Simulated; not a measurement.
Neutral nobelium, 102 electrons, occupied as [Rn] 5f14 7s2.

All-electron calculation, scalar-relativistic Kohn-Sham, PBE, spin-polarised, spherical densities, finite nucleus; Fermi nuclear charge, rms radius 5.9 fm (estimated from 0.836 A^(1/3) + 0.57 fm); hard spherical wall at 6 bohr. Program: a radial shooting solver on a logarithmic mesh with Libxc functionals.

Energy parts (eV):
part                       energy
total                  -994346.92
kinetic                1228777.96
electron-nucleus      -2572660.61
Hartree                 365090.98
exchange-correlation    -15555.25

Orbitals (lengths in bohr, moments of r in powers of bohr):
orbital,occ.,eigenvalue (eV),<r>
1s,2,-149936.2,0.01161
2s,2,-29210.77,0.04870
2p,6,-23254.33,0.04691
3s,2,-7605.344,0.1261
3p,6,-5989.412,0.1329
3d,10,-4805.772,0.1216
4s,2,-2044.338,0.2703
4p,6,-1518.872,0.2959
4d,10,-1067.711,0.3056
4f,14,-617.3610,0.2945
5s,2,-470.1586,0.5456
5p,6,-300.6812,0.6212
5d,10,-144.8212,0.7160
6s,2,-61.8708,1.207
6p,6,-23.9121,1.570
5f,14,-4.0710,1.060
7s,2,-2.0728,3.186
6d,0,2.1109,2.806
7p,0,3.9567,3.627
6f,0,12.9856,3.844

The highest occupied level is 7s at -2.073 eV. Summed over all electrons, <r^2> = 74.57 bohr^2, which gives a Langevin (diamagnetic) susceptibility term of -59.1 x 10^-6 cm^3/mol. The density falls to 0.001 e/bohr^3 at r = 4.68 bohr. The pressure on the wall is 5.10 GPa.

Time and hardware: the calculation behind this needed 0.35 s of wall time on one thread (processor not recorded).
